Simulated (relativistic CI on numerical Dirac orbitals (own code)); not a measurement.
**Cn IV: what numerical and physical settings do to a radial Dirac CI calculation**

Reference input:

```
atom Cn  Z=112  charge=3  electrons=109
nucleus A=285  rms_radius_fm=6.0716
hamiltonian dirac-coulomb  breit=on  qed=on  c_scale=1
orbitals kli  potential=per-configuration
slater_scale 1
correlation none
mixing on
grid step=0.0125 r_max=80.9
scf mixing=0.4 start=green max_iterations=150 tolerance=2e-08 node_fill=0.05
configurations
  [Rn] 5f14 6d7 7s2
end
```

Computed lowest total energy -47189.11312 Ha, first excitation 11768.1 cm⁻¹, 13 SCF steps. Runs with settings changed; * marks those that are bad on purpose (the QED terms keep the true α when c is scaled):

| Changed | Outcome | Lowest level | ΔE (Ha) | First excitation (cm⁻¹) | SCF steps | Message |
| --- | --- | --- | --- | --- | --- | --- |
| node fill of the KLI weights 0.5, speed of light × 2, end of the grid at 242.7 bohr | converged | 6d7 4F_9/2 | 5150 | 5775.6 | 12 |  |
| Slater scale 0.5, SCF tolerance 1e-10 | converged | 6d7 4F_9/2 | 0.0295 | 5758.3 | 17 |  |
| end of the grid at 242.7 bohr, Slater scale 1.2 | converged | 6d7 4F_9/2 | -0.0127 | 14228.0 | 13 |  |
| node fill of the KLI weights 0.2 | converged | 6d7 4F_9/2 | -0.0397 | 11687.7 | 13 |  |
| grid step 0.002 * | refused |  |  |  | 0 | the grid has 9105 points, outside 40 to 4096 |
| SCF mixing 2.5 * | converged | 6d7 4F_9/2 | -3.25e-09 | 11768.1 | 26 |  |

With so few configurations and no correlation, terms lie too far apart (by 10 to 50 % near neutrality), their order can be wrong, and levels of other configurations are missing.
